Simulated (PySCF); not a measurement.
Cost against size for one kind of job: GIAO PBE0/pcSseg-1 NMR shielding, non-relativistic, gas phase (PySCF); work: shieldings, ring-centre shieldings, charges and field gradients. Hardware: Arm Neoverse V2, one thread (shared host). The host was shared with other jobs, so the times are rough.

```csv
species (SMILES),atoms,electrons,basis functions,SCF cycles,wall time
B[C@@]12[C@H]3C[C@@H]1[C@@H]2C3,16,50,164,13,?
B[C@@]12C=C[C@@H]1CC2,16,50,164,14,16 s
C=Nc1cccc(F)c1F,15,72,195,14,26 s
CO[C@@H]1CCCPC1,21,72,208,14,39 s
F/C=C1\[C@@H](CF)C[C@H]1C(Cl)Cl,19,102,241,14,47 s
```

Problem. Estimate the withheld figures.

Solution. `B[C@@]12[C@H]3C[C@@H]1[C@@H]2C3`: 18 s.

Problem. Which species took longest, and how many times the shortest run?

Solution. `F/C=C1\[C@@H](CF)C[C@H]1C(Cl)Cl`, at 47 s: about 2.9 times the shortest (16 s).
